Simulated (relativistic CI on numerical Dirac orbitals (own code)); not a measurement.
**Electric-dipole transitions in Ra12+**

These numbers are calculated, not measured: Dirac-Coulomb-Breit CI, KLI orbitals optimised for each configuration, model QED (radiative potential, 1s self-energy scaled to tabulated hydrogen-like ionisation energies), unscaled Slater integrals (own radial code, finite nucleus).

Configuration list (outside the closed core [Kr] 4d10 4f14): 5s²5p⁶5d⁸, 5s²5p⁶5d⁷5f, 5s²5p⁶5d⁷6s, 5s²5p⁵5d⁹, 5s²5p⁶5d⁷6p, 5s²5p⁶5d⁷5g, 5s²5p⁶5d⁶6s6p, 5s5p⁶5d⁹, 5s²5p⁶5d⁶5f6s, 5s²5p⁵5d⁸5f, 5s²5p⁶5d⁷6d, 5s²5p⁶5d⁷7s, 5s²5p⁵5d⁸5g, 5s²5p⁶5d⁷7p, 5s²5p⁵5d⁸6s, 5s²5p⁶5d⁷6f, 5p⁶5d¹⁰, 5s5p⁶5d⁸5f, 5s²5p⁶5d⁷7d, 5s²5p⁶5d⁷8s, 5s²5p⁶5d⁶5g6p, 5s²5p⁵5d⁸6p, 5s²5p⁶5d⁷8p, 5s²5p⁶5d⁷6g, 5p⁶5d⁹5f, 5s²5p⁶5d⁶6s², 5s²5p⁶5d⁵5f6s², 5s²5p⁶5d⁵6s²6p, 5s²5p⁶5d⁵5g6s². Double excitations out of closed p, d and f shells are left out; levels of such configurations are missing from the list, as are those of other unlisted configurations, and high levels can miss mixing partners. Some configurations lack a partner that the ground configuration has and come out too high, among them 5s²5p⁵5d⁸5f, 5s²5p⁵5d⁸5g, 5s²5p⁵5d⁸6s, 5s²5p⁵5d⁸6p.

| λ vac (nm) | Lower | Upper | A (s⁻¹) | E lower (eV) | E upper (eV) |
| --- | --- | --- | --- | --- | --- |
| 10.119 | 5s²5p⁶5d⁸ ³F4 [1] | 5s²5p⁶5d⁷5f ³F°3 [386] | 1.05e+11 | 0.000 | 122.525 |
| 10.360 | 5s²5p⁶5d⁸ ¹D2 [2] | 5s²5p⁶5d⁷5f ¹P°1 [377] | 3.78e+11 | 1.758 | 121.429 |
| 10.515 | 5s²5p⁶5d⁸ ³F4 [1] | 5s²5p⁶5d⁷5f ³D°3 [357] | 1.45e+12 | 0.000 | 117.908 |
| 10.517 | 5s²5p⁶5d⁸ ³F3 [4] | 5s²5p⁶5d⁷5f ³D°2 [391] | 6.34e+11 | 5.712 | 123.603 |
| 10.600 | 5s²5p⁶5d⁸ ¹D2 [2] | 5s²5p⁶5d⁷5f ¹D°2 [362] | 6.00e+11 | 1.758 | 118.726 |
| 10.614 | 5s²5p⁶5d⁸ ³F3 [4] | 5s²5p⁶5d⁷5f ³F°3 [386] | 9.61e+11 | 5.712 | 122.525 |
| 10.670 | 5s²5p⁶5d⁸ ³P2 [5] | 5s²5p⁶5d⁷5f ³D°2 [391] | 1.28e+12 | 7.403 | 123.603 |
| 10.675 | 5s²5p⁶5d⁸ ¹D2 [2] | 5s²5p⁶5d⁷5f ³D°3 [357] | 8.90e+11 | 1.758 | 117.908 |
| 10.683 | 5s²5p⁶5d⁸ ³P0 [3] | 5s²5p⁶5d⁷5f ¹P°1 [377] | 1.39e+12 | 5.368 | 121.429 |
| 10.699 | 5s²5p⁶5d⁸ ¹D2 [2] | 5s²5p⁶5d⁷5f ³F°2 [356] | 1.78e+12 | 1.758 | 117.640 |
| 10.700 | 5s²5p⁶5d⁸ ³F3 [4] | 5s²5p⁶5d⁷5f ³G°3 [378] | 6.67e+11 | 5.712 | 121.580 |
| 10.721 | 5s²5p⁶5d⁸ ³F4 [1] | 5s²5p⁶5d⁷5f ³D°3 [354] | 8.06e+11 | 0.000 | 115.649 |
| 10.746 | 5s²5p⁶5d⁸ ³F3 [4] | 5s²5p⁶5d⁷5f ³D°2 [375] | 9.57e+11 | 5.712 | 121.091 |
| 10.748 | 5s²5p⁶5d⁸ ³P1 [6] | 5s²5p⁶5d⁷5f ³D°2 [391] | 3.19e+11 | 8.244 | 123.603 |
| 10.749 | 5s²5p⁶5d⁸ ³P0 [3] | 5s²5p⁶5d⁷5f ³D°1 [372] | 6.20e+11 | 5.368 | 120.712 |
| 10.770 | 5s²5p⁶5d⁸ ³P2 [5] | 5s²5p⁶5d⁷5f ³F°3 [386] | 4.40e+11 | 7.403 | 122.525 |
| 10.782 | 5s²5p⁶5d⁸ ³F4 [1] | 5s²5p⁶5d⁷5f ³F°4 [353] | 2.37e+12 | 0.000 | 114.995 |
| 10.782 | 5s²5p⁶5d⁸ ¹G4 [7] | 5s²5p⁶5d⁷5f ¹H°5 [393] | 2.43e+12 | 8.683 | 123.670 |
| 10.803 | 5s²5p⁶5d⁸ ³F4 [1] | 5s²5p⁶5d⁷5f ³G°5 [352] | 2.41e+12 | 0.000 | 114.768 |
| 10.806 | 5s²5p⁶5d⁸ ¹D2 [2] | 5s²5p⁶5d⁷5f ³S°1 [355] | 1.87e+12 | 1.758 | 116.493 |
| 10.833 | 5s²5p⁶5d⁸ ³F3 [4] | 5s²5p⁶5d⁷5f ³G°4 [367] | 2.35e+12 | 5.712 | 120.162 |
| 10.859 | 5s²5p⁶5d⁸ ³P2 [5] | 5s²5p⁶5d⁷5f ³G°3 [378] | 1.68e+12 | 7.403 | 121.580 |
| 10.886 | 5s²5p⁶5d⁸ ¹D2 [2] | 5s²5p⁶5d⁷5f ³D°3 [354] | 1.47e+12 | 1.758 | 115.649 |
| 10.891 | 5s²5p⁶5d⁸ ¹G4 [7] | 5s²5p⁶5d⁷5f ³F°3 [386] | 8.06e+11 | 8.683 | 122.525 |
| 10.942 | 5s²5p⁶5d⁸ ³P2 [5] | 5s²5p⁶5d⁷5f ³D°1 [372] | 8.53e+11 | 7.403 | 120.712 |
| 10.946 | 5s²5p⁶5d⁸ ¹G4 [7] | 5s²5p⁶5d⁷5f ¹G°4 [380] | 2.27e+12 | 8.683 | 121.950 |
| 10.954 | 5s²5p⁶5d⁸ ³P1 [6] | 5s²5p⁶5d⁷5f ¹P°1 [377] | 3.44e+11 | 8.244 | 121.429 |
| 10.987 | 5s²5p⁶5d⁸ ³P1 [6] | 5s²5p⁶5d⁷5f ³D°2 [375] | 1.29e+12 | 8.244 | 121.091 |
| 11.024 | 5s²5p⁶5d⁸ ³P1 [6] | 5s²5p⁶5d⁷5f ³D°1 [372] | 7.72e+11 | 8.244 | 120.712 |
| 11.157 | 5s²5p⁶5d⁸ ³P0 [3] | 5s²5p⁶5d⁷5f ³S°1 [355] | 3.23e+11 | 5.368 | 116.493 |
| 11.715 | 5s²5p⁶5d⁸ ³F2 [8] | 5s²5p⁶5d⁷5f ¹D°2 [362] | 7.10e+11 | 12.894 | 118.726 |
| 11.837 | 5s²5p⁶5d⁸ ³F2 [8] | 5s²5p⁶5d⁷5f ³F°2 [356] | 2.00e+11 | 12.894 | 117.640 |
| 11.956 | 5s²5p⁶5d⁸ ³F3 [4] | 5s²5p⁶5d⁷5f ¹F°3 [332] | 3.22e+11 | 5.712 | 109.416 |
| 12.184 | 5s²5p⁶5d⁸ ³P2 [5] | 5s²5p⁶5d⁷5f ³P°2 [329] | 1.75e+11 | 7.403 | 109.160 |
| 12.201 | 5s²5p⁶5d⁸ ³F2 [8] | 5s²5p⁶5d⁷5f ¹P°1 [351] | 6.08e+11 | 12.894 | 114.512 |
| 12.308 | 5s²5p⁶5d⁸ ¹G4 [7] | 5s²5p⁶5d⁷5f ¹F°3 [332] | 2.83e+11 | 8.683 | 109.416 |
| 13.613 | 5s²5p⁶5d⁸ ³F4 [1] | 5s²5p⁶5d⁷6p ³D°3 [99] | 5.54e+10 | 0.000 | 91.080 |
| 13.891 | 5s²5p⁶5d⁸ ³F4 [1] | 5s²5p⁶5d⁷6p ³F°4 [83] | 6.26e+10 | 0.000 | 89.253 |
| 14.413 | 5s²5p⁶5d⁸ ³F4 [1] | 5s²5p⁶5d⁷6p ³G°5 [65] | 3.77e+10 | 0.000 | 86.021 |
| 29.812 | 5s²5p⁶5d⁷6p ³G°5 [45] | 5s²5p⁶5d⁷6d ³H6 [363] | 5.30e+10 | 77.258 | 118.847 |
| 38.423 | 5s²5p⁶5d⁷6p ⁵G°6 [76] | 5s²5p⁶5d⁷6d ⁵H7 [371] | 3.54e+10 | 88.310 | 120.578 |
| 39.382 | 5s²5p⁶5d⁷6s ⁵F5 [10] | 5s²5p⁶5d⁷6p ³G°5 [77] | 8.89e+09 | 56.939 | 88.421 |
| 39.522 | 5s²5p⁶5d⁷6s ⁵F5 [10] | 5s²5p⁶5d⁷6p ⁵G°6 [76] | 1.52e+10 | 56.939 | 88.310 |
| 39.945 | 5s²5p⁶5d⁷6s ⁵F4 [16] | 5s²5p⁶5d⁷6p ⁵G°5 [131] | 1.35e+10 | 62.814 | 93.853 |
| 40.933 | 5s²5p⁶5d⁷6s ³H6 [25] | 5s²5p⁶5d⁷6p ³I°7 [174] | 1.15e+10 | 66.247 | 96.537 |

Terms are leading LS components. Brackets give the number of a level in order of energy, since labels repeat. The list gives strong lines, with weight on those to low levels, without lines whose two gauges differ by over a factor of 2.5, among the lowest 400 of 7664 levels, so that lines to higher ones, which can be the strongest, are missing. Levels whose partners in the same complex of configurations lie outside the list can be far off, and so can their lines. Rates are taken at the computed energies, electric ones in the length gauge.

At this charge transitions that keep the count of f electrons are usually good to a few per cent. Terms inside the open d or f shell come out 10 to 20 % too wide with unscaled integrals. Levels and lines within the n = 5 or 6 shells can be off by up to 10 % or somewhat more, and those that change n by about 2 %, since core polarisation is missing. Levels that differ in their count of f electrons can be misplaced by several ten thousand cm⁻¹, since the correlation energy of f electrons is missing or only estimated; rates across such gaps can be off by orders of magnitude.

LS names give the leading component of a level, which can be under half, so a name can repeat, a term be missing and a line seem to break the LS rules.

Timing: the calculation behind this took 19 s of wall time on one thread of Intel Xeon Platinum 8259CL (Skylake/Cascade Lake). The host was shared, so the time is rough.
